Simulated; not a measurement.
All-electron atom: Kr2+ in [Ar] 3d10 4s2 4p(up 2.25, down 1.75) (fractional occupations, a model configuration). Method: scalar-relativistic Kohn-Sham, BLYP, spin-polarised, spherical densities, finite nucleus; Fermi nuclear charge, rms radius 4.1884 fm; computed with a radial shooting solver on a logarithmic mesh with Libxc functionals.

Normalised radial functions P(r) = r R(r), r in bohr:

r	3d down	4s down	4p up
0.005232	0.0001	0.0915	0.0049
0.006812	0.0003	0.1109	0.0078
0.008871	0.0005	0.1317	0.0126
0.01155	0.0012	0.1521	0.0200
0.01504	0.0024	0.1688	0.0314
0.01958	0.0050	0.1767	0.0484
0.02571	0.0105	0.1681	0.0737
0.03347	0.0211	0.1349	0.1073
0.04359	0.0413	0.0700	0.1496
0.05675	0.0787	-0.0278	0.1964
0.0739	0.1442	-0.1467	0.2372
0.09623	0.2522	-0.2543	0.2528
0.1253	0.4162	-0.2987	0.2174
0.1632	0.6400	-0.2256	0.1095
0.2125	0.9042	-0.0180	-0.0684
0.2766	1.1563	0.2596	-0.2686
0.3602	1.3177	0.4578	-0.3987
0.4691	1.3162	0.4159	-0.3608
0.6108	1.1361	0.0864	-0.1195
0.7953	0.8343	-0.4002	0.2581
1.036	0.5087	-0.8042	0.6255
1.348	0.2486	-0.9320	0.8308
1.756	0.0921	-0.7631	0.7973
2.286	0.0241	-0.4526	0.5773
2.977	0.0040	-0.1897	0.3122
3.877	0.0004	-0.0527	0.1202
5.048	0.0000	-0.0086	0.0298

3d down: eigenvalue -106.64 eV, 0 radial nodes, <r> = 0.555 bohr, 90 % of the charge inside 0.908 bohr. 4s down: eigenvalue -45.698 eV, 3 radial nodes at r = 0.0530, 0.216, 0.642 bohr, <r> = 1.50 bohr, 90 % of the charge inside 2.20 bohr. 4p up: eigenvalue -31.048 eV, 2 radial nodes at r = 0.194, 0.668 bohr, <r> = 1.74 bohr, 90 % of the charge inside 2.60 bohr.

Run time: the run behind this took 0.2 s of wall time on one thread (processor not recorded).
